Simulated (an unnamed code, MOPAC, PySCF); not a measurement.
Molecule: pyrazole, C$_{3}$H$_{4}$N$_{2}$ (charge 0, singlet). SMILES: c1cn[nH]c1
Geometry: optimised at B3LYP-D3(BJ)/def2-TZVP (unnamed code).

Unscaled harmonic wavenumbers (cm⁻¹) in rising order, each level at the stationary point that it reaches from this structure (no distance between atoms moves by over 0.3 Å); the order of modes can differ between levels, and a negative number is imaginary. B3LYP-D3(BJ)/def2-TZVP (PySCF, at the structure above): 524, 640, 693, 753, 844, 897, 933, 947, 1046, 1057, 1143, 1183, 1283, 1385, 1421, 1479, 1566, 3240, 3256, 3273, 3658.

PM3 (MOPAC): 341, 531, 567, 779, 854, 854, 864, 929, 1014, 1071, 1088, 1144, 1244, 1424, 1462, 1522, 1636, 3117, 3123, 3168, 3461. Zero-point energy 43.2 against 44.6 kcal/mol; where all levels lie over 400 cm⁻¹, the wavenumbers are on average 0.970 times those of B3LYP-D3(BJ)/def2-TZVP.

HF/3-21G (unnamed code): 677, 721, 742, 909, 1001, 1040, 1043, 1068, 1112, 1126, 1183, 1245, 1378, 1494, 1514, 1561, 1694, 3450, 3456, 3482, 3876. Zero-point energy 48.3 against 44.6 kcal/mol; where all levels lie over 400 cm⁻¹, the wavenumbers are on average 1.091 times those of B3LYP-D3(BJ)/def2-TZVP.
